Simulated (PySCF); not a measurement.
**Substituent effects on chemical shifts**

Parent skeleton `[F:1][C:2]([F:3])([F:4])[GeH3:5]`; one hydrogen on atom 5 is replaced by X. Hydrogens on one atom are averaged.

- PBE0-D3(BJ)/def2-SVP geometry
- σ from GIAO-PBE0/pcSseg-1
- run in PySCF 2.14.0 with density-fitted response routines
- averaged over atoms made equivalent by symmetry, fast rotation or ring inversion, one computed conformer, non-relativistic Hamiltonian, in vacuum

References, each an isolated molecule treated in the same way: 19F vs CFCl3; 13C, 1H against TMS; GeMe4 for 73Ge.

Parent (X = H): F1/F3/F4 -61.5, C2 135.8, Ge5 -232.1, H(Ge5) 4.17 ppm. Effects are Δδ = δ(X) − δ(H), positive for deshielding.

**Question.** Give Δδ (ppm) for X = CH2SiH3, CONH2, B(OH)2, propynyl, CH=NMe, 2-thienyl.

**Answer.** 
```csv
X,SMILES,F1/F3/F4,C2,Ge5,H(Ge5)
CH2SiH3,F[C](F)(F)[GeH2][CH2][SiH3],-2.9,+0.6,+98.4,+0.21
CONH2,N[C](=O)[GeH2][C](F)(F)F,-3.4,+0.9,+13.9,+0.22
B(OH)2,O[B](O)[GeH2][C](F)(F)F,+0.9,+4.3,-19.8,-0.10
propynyl,CC#[C][GeH2][C](F)(F)F,-4.0,-1.1,+26.9,+0.36
CH=NMe,C/N=[CH]/[GeH2][C](F)(F)F,-1.3,+0.4,+59.3,+0.35
2-thienyl,F[C](F)(F)[GeH2][c]1cccs1,-5.4,-0.7,+66.6,+0.69
```

**Question.** Which position responds most, and to which substituents?

**Answer.** Ge5: from -19.8 ppm with B(OH)2 to +98.4 ppm with CH2SiH3.

Unscaled 19F shifts against computed CFCl3 carry errors that often reach 10 to 50 ppm.

Cost: 7 timed runs behind this (PBE0/pcSseg-1 NMR shielding; inputs of 8 to 15 atoms) took 15 s to 2 min of wall time each (median 78 s), on one thread of Arm Neoverse N1 or Intel Xeon at 2.5 GHz (where recorded). Some hosts were shared, so the times are rough.
